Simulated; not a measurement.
Reactions of CH$_{9}$BOSi$_{2}$ (`COB[SiH2][SiH3]`).

Calculated with an electronic-structure code (gas phase, PBE0-D4/def2-TZVP geometries, no zero-point term in ΔE). CCSD(T)/CBS adds triple-zeta CCSD(T) − MP2 to the extrapolated MP2 energy (def2 sets, frozen cores). This one scheme is used for every species. DFT in def2-TZVPP. def2 core potentials past Kr. For Br, I, Sn outer-core shells are correlated without core-valence functions, which leaves a few kJ/mol of doubt a bond. Scalar relativity is left out up to krypton. One conformer a species, not always the lowest.

```tsv
reaction	r2SCAN-D4 (kJ/mol)	B2PLYP (kJ/mol)	ωB97M-V (kJ/mol)	CCSD(T)/CBS(def2) (kJ/mol)
`COB[SiH2][SiH3]` + `COC=O` → `O=CO[SiH2][SiH3]` + `CBOC`	-179	-182	-187	-184
`COB[SiH2][SiH3]` + `C=CI` → `[SiH3]/C=C/I` + `COB[SiH3]`	7	0	0	3
`COB[SiH2][SiH3]` + H₂O → `COBO` + `[SiH3][SiH3]`	-152	-158	-156	-146
`COB[SiH2][SiH3]` + H–F → `FB[SiH2][SiH3]` + CH₃OH	11	10	11	18
`COB[SiH2][SiH3]` + `[OH][Sn][Cl]` → `[SiH3][O][Sn][Cl]` + `COB[SiH3]`	-94	-108	-107	-104
`COB[SiH2][SiH3]` → `BOC([SiH3])[SiH3]`	26	17	8	16
`COB[SiH2][SiH3]` + H₂S → `[SiH3][SiH2]BS` + CH₃OH	37	45	44	40
`COB[SiH2][SiH3]` + HBr → `COBBr` + `[SiH3][SiH3]`	-99	-104	-102	-100
```

Largest T1 diagnostic: 0.017, for `[OH][Sn][Cl]`.

Wall times of runs on species here (2 to 14 atoms): PBE0-D4/def2-TZVPP single point (20 runs), 0.15 to 5.5 s each; PBE0-D4/def2-TZVP vibrational analysis (17 runs), 0.8 s to 3.8 min each. They ran on 2 to 4 threads of various AMD EPYC, Arm Neoverse and Intel Xeon processors (where recorded). Some hosts were shared with other jobs. The program was a development build.
